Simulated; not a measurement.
All-electron atom: Am1.25+ in [Rn] 5f7 7s0.75 (fractional occupations, a model configuration). Method: Dirac Kohn-Sham, PBE, spin-unpolarised, spherical densities, finite nucleus; open shells are shared between the two j in proportion to 2j + 1; Fermi nuclear charge, rms radius 5.9048 fm; computed with a radial shooting solver on a logarithmic mesh with Libxc functionals.

Unscreened Slater integrals over Kohn-Sham orbitals (cm^-1). Large and small components are both included.

\begin{tabular}{lr}
integral & value \\ \hline
F0(5f7/2,5f7/2) & 148020 \\
F2(5f7/2,5f7/2) & 71344 \\
F4(5f7/2,5f7/2) & 45887 \\
F6(5f7/2,5f7/2) & 33446 \\
F0(5f7/2,7s1/2) & 67670 \\
G3(5f7/2,7s1/2) & 5030.6 \\
F0(5f7/2,5f5/2) & 150670 \\
F2(5f7/2,5f5/2) & 72784 \\
F4(5f7/2,5f5/2) & 46869 \\
G2(5f7/2,5f5/2) & 72691 \\
G4(5f7/2,5f5/2) & 46821 \\
G6(5f7/2,5f5/2) & 34149 \\
F0(5f7/2,6p3/2) & 121080 \\
F2(5f7/2,6p3/2) & 53686 \\
G2(5f7/2,6p3/2) & 37285 \\
G4(5f7/2,6p3/2) & 26978 \\
F0(7s1/2,7s1/2) & 54064 \\
F0(7s1/2,5f5/2) & 67930 \\
G3(7s1/2,5f5/2) & 4620.1 \\
F0(7s1/2,6p3/2) & 65677 \\
G1(7s1/2,6p3/2) & 8251.3 \\
F0(5f5/2,5f5/2) & 153430 \\
F2(5f5/2,5f5/2) & 74359 \\
F4(5f5/2,5f5/2) & 47955 \\
F0(5f5/2,6p3/2) & 122440 \\
F2(5f5/2,6p3/2) & 53480 \\
G2(5f5/2,6p3/2) & 36021 \\
G4(5f5/2,6p3/2) & 26244 \\
F0(6p3/2,6p3/2) & 108980 \\
F2(6p3/2,6p3/2) & 59384 \\
\end{tabular}

The calculation behind this took 0.19 s of wall time on one thread (processor not recorded).
